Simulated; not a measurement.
Reactions of C2H4OSi (`C#CO[SiH3]`).

Calculated with an electronic-structure code (gas phase, PBE0-D4/def2-TZVP geometries, no zero-point term in ΔE). CCSD(T)/CBS is the MP2 limit (def2-TZVPP, def2-QZVPP) plus CCSD(T) − MP2 in def2-TZVPP, frozen cores. This one scheme is used for every species, atoms too. No spin–orbit coupling; open shells (•) take unrestricted orbitals. Spin–orbit coupling would lower the free atoms: a little for C, O, Si. Scalar relativity is left out up to krypton. One conformer a species, not always the lowest.

Q: Order these by ΔE at CCSD(T)/CBS, lowest first. (An estimate is asked.)
A. `C#CO[SiH3]` + `O[CH2][ZnH]` → `[SiH3]O[CH2][ZnH]` + `C#CO`
B. `C#CO[SiH3]` → `C#C[O]`• + `[SiH3]`•
C. `C#CO[SiH3]` + `N=C(O)CO` → `OC/C(O)=N\[SiH3]` + `C#CO`
D. `C#CO[SiH3]` + H₂S → `C#CS` + silanol
E. `C#CO[SiH3]` + `BNC=C` → `BN([SiH3])C=C` + `C#CO`
F. `C#CO[SiH3]` → `C1=C[SiH2]O1`
G. `C#CO[SiH3]` → 2 C• + 4 H• + O• + Si•
H. `C#CO[SiH3]` → `C#CO` + `[SiH2]`

A: F (-107.0 kJ/mol), D (-51.9 kJ/mol), A (-6.1 kJ/mol), C (+42.0 kJ/mol), E (+57.2 kJ/mol), H (+325.9 kJ/mol), B (+352.9 kJ/mol), G (+3055.7 kJ/mol).

Largest T1 diagnostic: 0.023, for `C#C[O]`•.

Wall-clock times of runs on species here: PBE0-D4/def2-TZVP vibrational analysis (13 runs), 0.9 s to 2.2 min each. They ran on 2 to 4 threads of various AMD EPYC and Arm Neoverse processors (where recorded), plus one NVIDIA H100 GPU for one of the runs. Some shared hosts and GPUs; development build.
